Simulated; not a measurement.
All-electron atom: Ra II in [Xe] 4f14 5d10 6s1 6p6 7s1 6d1 (not the ground configuration).

All-electron calculation, Dirac Kohn-Sham, PBE, spin-unpolarised, spherical densities, finite nucleus; open shells are shared between the two j in proportion to 2j + 1; Fermi nuclear charge, rms radius 5.7211 fm. Program: a radial shooting solver on a logarithmic mesh with Libxc functionals.

Energy parts (eV):
total: -681297.60
kinetic: 815183.92
electron-nucleus: -1740735.80
Hartree: 256258.36
exchange-correlation: -12004.08

Orbitals (lengths in bohr, moments of r in powers of bohr):
orbital,occ.,eigenvalue (eV),<r^4>,<r>,small-component weight
1s1/2,2,-103910.9,2.478e-07,0.01457,1.15e-01
2s1/2,2,-19087.08,0.00003437,0.06046,2.68e-02
2p1/2,2,-18392.24,0.00001988,0.04921,2.70e-02
2p3/2,4,-15317.27,0.00003509,0.05890,2.32e-02
3s1/2,2,-4741.723,0.001227,0.1572,9.14e-03
3p1/2,2,-4423.167,0.001048,0.1480,9.10e-03
3p3/2,4,-3723.243,0.001588,0.1655,8.00e-03
3d3/2,4,-3205.352,0.001019,0.1431,7.89e-03
3d5/2,6,-3060.186,0.001150,0.1484,7.60e-03
4s1/2,2,-1170.960,0.02562,0.3438,3.25e-03
4p1/2,2,-1028.875,0.02641,0.3429,3.16e-03
4p3/2,4,-850.6943,0.03881,0.3785,2.73e-03
4d3/2,4,-620.6440,0.04216,0.3778,2.52e-03
4d5/2,6,-587.5380,0.04704,0.3888,2.42e-03
4f5/2,6,-286.4467,0.05614,0.3850,2.07e-03
4f7/2,8,-278.2150,0.05932,0.3906,2.03e-03
5s1/2,2,-251.5310,0.5078,0.7324,9.83e-04
5p1/2,2,-198.6070,0.6313,0.7678,8.93e-04
5p3/2,4,-159.4918,0.9425,0.8485,7.54e-04
5d3/2,4,-82.3721,1.807,0.9756,5.70e-04
5d5/2,6,-76.7845,2.047,1.006,5.40e-04
6s1/2,1,-43.6638,13.47,1.655,2.25e-04
6p1/2,2,-29.2641,22.90,1.869,1.75e-04
6p3/2,4,-23.2053,36.80,2.101,1.40e-04
7s1/2,1,-8.5029,511.0,4.096,3.87e-05
6d3/2,0.4,-7.6368,235.0,3.200,5.92e-05
6d5/2,0.6,-7.2095,274.5,3.327,5.47e-05

The highest occupied level is 6d5/2 at -7.209 eV. Summed over all electrons, <r^2> = 84.81 bohr^2, which gives a Langevin (diamagnetic) susceptibility term of -67.2 x 10^-6 cm^3/mol. The electron density at the nucleus is 4.433e+06 e/bohr^3.

Run time: the run behind this took 0.19 s (wall time) on one thread (processor not recorded).
